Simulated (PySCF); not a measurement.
**Structure revision by computed shifts**

A compound C5H8Si gives the data below (simulated from a calculation) and was assigned the structure `C=CC#C[SiH2]C`.

13C{1H} NMR (computed): δ 159.9 (CH), 122.7 (CH), 104.2 (CH), 87.5 (C), 24.6 (CH3).

1H NMR (400 MHz, computed): δ 7.03 (m, 1H), 5.69 (m, 1H), 4.69 (m, 2H), 2.15 (d, 3H), 1.97 (t, 1H).

[PySCF 2.14: shielding tensors at PBE0/pcSseg-1 (GIAO); GFN2-xTB geometry; no relativistic terms; fast rotation and ring inversion assumed for equivalent nuclei; one computed conformer; no solvent model]

Referencing at the same level of theory: 1H and 13C against TMS.

(1) Compare with the shifts computed for the proposed structure, pairing carbons in order of shift.

(2) Which isomer fits?

Answers

(1) Atom-mapped SMILES (the numbers label the heavy atoms): `[CH2:1]=[CH:2][C:3]#[C:4][SiH2:5][CH3:6]`; H(Xn) means a hydrogen on atom n.

```
atom  computed for proposal  given list  difference
  C1                  138.3       159.9       -21.6
  C2                  125.0       122.7        +2.3
  C3                  114.1       104.2        +9.9
  C4                   99.6        87.5       +12.1
  C6                   -4.5        24.6       -29.1
```

The rms difference is 17.7 ppm and the largest -29.1 ppm at C6 (methyl carbon bonded to Si). The carbon types in order of shift don't match either: CH2, CH, C, C, CH3 for the proposal against CH, CH, CH, C, CH3 in the data. The proposal doesn't fit.

(2) `C#C[SiH2]/C=C\C`.

Carbon types of the structure: 1 × C, 3 × CH, 1 × CH3, leaving 2 H on heteroatoms. δC 159.9, 122.7: alkene CH; as expected for a trigonal carbon in a double bond. δC 104.2: terminal alkyne carbon; sp carbons lie upfield of alkene carbons because the cylindrical π system leaves one tensor component strongly shielded. δC 87.5: alkyne carbon; the triple bond shields along its axis, which puts it between sp3 and sp2 carbons. δC 24.6: allylic methyl carbon; a saturated carbon with 1 carbon neighbour and no heteroatom attached.

The shifts were computed for this structure.

Shifts are as computed. Against solution values, carbons near 30 ppm lie about +3 ppm off and those near 130 ppm about +5 ppm. Of 1309 compounds with measured shifts, 239 miss one by over three times the rms of a fit or turn the order of signals round; such compounds aren't used in these exercises. Multiplicities follow the n + 1 count of equivalent neighbours, as no J values were calculated; m marks all less simple cases, F and P coupling included.

Cost: of two timed runs behind this (PBE0/pcSseg-1 NMR shielding; inputs of 14 atoms), the shorter needed 29 s of wall time and the longer 61 s, on one thread of Arm Neoverse N1 or Intel Xeon at 2.5 GHz. The hosts were shared with other jobs, which can slow a run.
